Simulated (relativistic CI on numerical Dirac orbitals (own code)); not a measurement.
Energy levels of Pu40+

These numbers are calculated, not measured: Dirac-Coulomb-Breit CI, KLI orbitals optimised for each configuration, model QED (radiative potential, 1s self-energy scaled to tabulated hydrogen-like ionisation energies), unscaled Slater integrals (own radial code, finite nucleus).

Configuration list (outside the closed core [Ar] 3d10 4p6): 4s2 4d10 4f8, 4s2 4d9 4f9, 4s2 4d10 4f7 5s, 4s2 4d8 4f10, 4s2 4d10 4f6 5s2, 4s 4d10 4f9, 4s2 4d10 4f7 6s, 4d10 4f10, 4s2 4d10 4f7 7s, 4s 4d10 4f7 5s2. Levels of other configurations are missing.

The lowest level is 4s2 4d10 4f8 5G_6, with 34 % of that term; Hund's rules for 4s2 4d10 4f8 give 7F with J = 6, of which the calculation keeps J, while another term leads.

```
No.  Configuration  Term   J   E (eV)   %  jj configuration (%)
  1   4s2 4d10 4f8    5G   6   0.0000  34          4f7/2^2 (78)
  2   4s2 4d10 4f8    5D   4   1.7336  27          4f7/2^2 (84)
  3   4s2 4d10 4f8    3P   2   6.2042  26          4f7/2^2 (75)
  4   4s2 4d10 4f8    7F   5   9.7774  51  4f5/2^5 4f7/2^3 (80)
  5   4s2 4d10 4f8    3P   0  10.9751  32          4f7/2^2 (49)
  6   4s2 4d10 4f8    7F   3  11.4446  36  4f5/2^5 4f7/2^3 (82)
  7   4s2 4d10 4f8    7F   6  11.6929  33  4f5/2^5 4f7/2^3 (69)
  8   4s2 4d10 4f8    7F   1  13.9265  39  4f5/2^5 4f7/2^3 (76)
  9   4s2 4d10 4f8    3H   4  14.9922  22  4f5/2^5 4f7/2^3 (77)
 10   4s2 4d10 4f8    3M  10  16.1548  38  4f5/2^5 4f7/2^3 (93)
 11   4s2 4d10 4f8    3I   7  16.5081  26  4f5/2^5 4f7/2^3 (96)
 12   4s2 4d10 4f8    5H   5  18.2722  18  4f5/2^5 4f7/2^3 (89)
 13   4s2 4d10 4f8    3K   8  18.3459  32  4f5/2^5 4f7/2^3 (92)
 14   4s2 4d10 4f8    5K   9  19.3294  26  4f5/2^5 4f7/2^3 (88)
 15   4s2 4d10 4f8    5G   3  19.3788  19  4f5/2^5 4f7/2^3 (86)
 16   4s2 4d10 4f8    3H   6  20.0668  27  4f5/2^5 4f7/2^3 (90)
 17   4s2 4d10 4f8    3H   5  20.1266  22  4f5/2^5 4f7/2^3 (95)
 18   4s2 4d10 4f8    3F   2  20.7255  37  4f5/2^5 4f7/2^3 (73)
 19   4s2 4d10 4f8    7F   4  21.7137  44  4f5/2^4 4f7/2^4 (68)
 20   4s2 4d10 4f8    3I   7  21.7260  29  4f5/2^5 4f7/2^3 (92)
 21   4s2 4d10 4f8    7F   2  22.3612  30  4f5/2^4 4f7/2^4 (47)
 22   4s2 4d10 4f8    5D   3  23.6816  31  4f5/2^5 4f7/2^3 (82)
 23   4s2 4d10 4f8    5F   4  23.9550  25  4f5/2^5 4f7/2^3 (55)
 24   4s2 4d10 4f8    3H   6  24.1146  19  4f5/2^5 4f7/2^3 (61)
 25   4s2 4d10 4f8    5P   2  24.3135  17  4f5/2^5 4f7/2^3 (73)
 26   4s2 4d10 4f8    3H   4  24.7762  34  4f5/2^5 4f7/2^3 (84)
 27   4s2 4d10 4f8    3H   5  25.3331  25  4f5/2^4 4f7/2^4 (47)
 28   4s2 4d10 4f8    3K   8  25.3866  34  4f5/2^5 4f7/2^3 (82)
 29   4s2 4d10 4f8    7F   0  25.6349  48  4f5/2^4 4f7/2^4 (69)
 30   4s2 4d10 4f8    3H   6  26.0319  23  4f5/2^4 4f7/2^4 (60)
 31   4s2 4d10 4f8    3P   2  26.3017  42  4f5/2^4 4f7/2^4 (47)
 32   4s2 4d10 4f8    5F   1  27.0288  34  4f5/2^5 4f7/2^3 (70)
 33   4s2 4d10 4f8    3G   5  27.6141  26  4f5/2^5 4f7/2^3 (54)
 34   4s2 4d10 4f8    5H   7  28.0189  40  4f5/2^4 4f7/2^4 (91)
 35   4s2 4d10 4f8    3P   0  29.0318  43  4f5/2^5 4f7/2^3 (40)
 36   4s2 4d10 4f8    3I   7  29.2490  29  4f5/2^5 4f7/2^3 (79)
 37   4s2 4d10 4f8    5L  10  29.3847  39  4f5/2^4 4f7/2^4 (91)
 38   4s2 4d10 4f8    5L   8  29.4650  45  4f5/2^4 4f7/2^4 (91)
 39   4s2 4d10 4f8    5L   9  29.5067  50  4f5/2^4 4f7/2^4 (85)
 40   4s2 4d10 4f8    5H   6  29.6791  35  4f5/2^4 4f7/2^4 (65)
 41   4s2 4d10 4f8    3D   3  29.8515  23  4f5/2^4 4f7/2^4 (53)
 42   4s2 4d10 4f8    5I   4  30.1434  24  4f5/2^4 4f7/2^4 (86)
 43   4s2 4d10 4f8    3F   3  30.2760  29  4f5/2^5 4f7/2^3 (64)
 44   4s2 4d10 4f8    5G   4  31.2713  18  4f5/2^4 4f7/2^4 (66)
 45   4s2 4d10 4f8    5G   5  31.4021  21  4f5/2^4 4f7/2^4 (90)
 46   4s2 4d10 4f8    5H   6  31.6419  20  4f5/2^4 4f7/2^4 (66)
 47   4s2 4d10 4f8    3D   1  31.7431  69  4f5/2^5 4f7/2^3 (77)
 48   4s2 4d10 4f8    3O  12  32.4315  68  4f5/2^4 4f7/2^4 (99)
 49   4s2 4d10 4f8    3N  11  32.4425  52  4f5/2^4 4f7/2^4 (99)
 50   4s2 4d10 4f8    5H   3  32.6509  41  4f5/2^4 4f7/2^4 (84)
 51   4s2 4d10 4f8    1L   8  32.8158  27  4f5/2^4 4f7/2^4 (93)
 52   4s2 4d10 4f8    5K   9  33.0902  39  4f5/2^4 4f7/2^4 (96)
 53   4s2 4d10 4f8    5G   6  33.1354  20  4f5/2^4 4f7/2^4 (91)
 54   4s2 4d10 4f8    5G   2  33.4977  28  4f5/2^4 4f7/2^4 (76)
 55   4s2 4d10 4f8    5I   7  33.6301  35  4f5/2^4 4f7/2^4 (87)
 56   4s2 4d10 4f8    5G   3  33.8911  25  4f5/2^4 4f7/2^4 (59)
 57   4s2 4d10 4f8    3F   4  33.9193  24  4f5/2^4 4f7/2^4 (59)
 58   4s2 4d10 4f8    5P   1  34.0989  36  4f5/2^4 4f7/2^4 (80)
 59   4s2 4d10 4f8    5I   5  34.1525  30  4f5/2^4 4f7/2^4 (86)
 60   4s2 4d10 4f8    3F   2  34.2538  36  4f5/2^5 4f7/2^3 (59)
 61   4s2 4d10 4f8    3H   4  34.5827  27  4f5/2^4 4f7/2^4 (56)
 62   4s2 4d10 4f8    3M  10  34.9763  69  4f5/2^4 4f7/2^4 (99)
 63   4s2 4d10 4f8    3H   5  35.4194  31  4f5/2^4 4f7/2^4 (64)
 64   4s2 4d10 4f8    5H   4  35.5711  28  4f5/2^4 4f7/2^4 (78)
 65   4s2 4d10 4f8    3G   3  35.6015  20  4f5/2^4 4f7/2^4 (53)
 66   4s2 4d10 4f8    5F   2  35.7187  25  4f5/2^4 4f7/2^4 (82)
 67   4s2 4d10 4f8    5H   7  35.7319  31  4f5/2^4 4f7/2^4 (92)
 68   4s2 4d10 4f8    3P   1  36.0460  33  4f5/2^4 4f7/2^4 (62)
 69   4s2 4d10 4f8    3H   6  36.3050  18  4f5/2^4 4f7/2^4 (83)
 70   4s2 4d10 4f8    3K   8  36.3308  46  4f5/2^4 4f7/2^4 (98)
```

Energies count from the lowest computed level. Filled j subshells are mostly left out of the jj labels.

The mean weight of the leading LS term, summed over parents, in these 70 levels is 33 %, and that of the leading jj configuration (from the same eigenvectors) 76 %, so the LS labels are nominal.

At this charge energies of transitions that change n are usually good to better than 1 %, and those within a shell (Δn = 0) to a few per cent. Terms inside the open d or f shell come out too wide with unscaled integrals, by 10 to 20 % near the neutral atom and by less at high charge.

LS names give the leading component of a level, which can be under half, so a name can repeat, a term be missing and a line seem to break the LS rules.

The calculation behind this took 21 s (wall time) on one thread (processor not recorded).
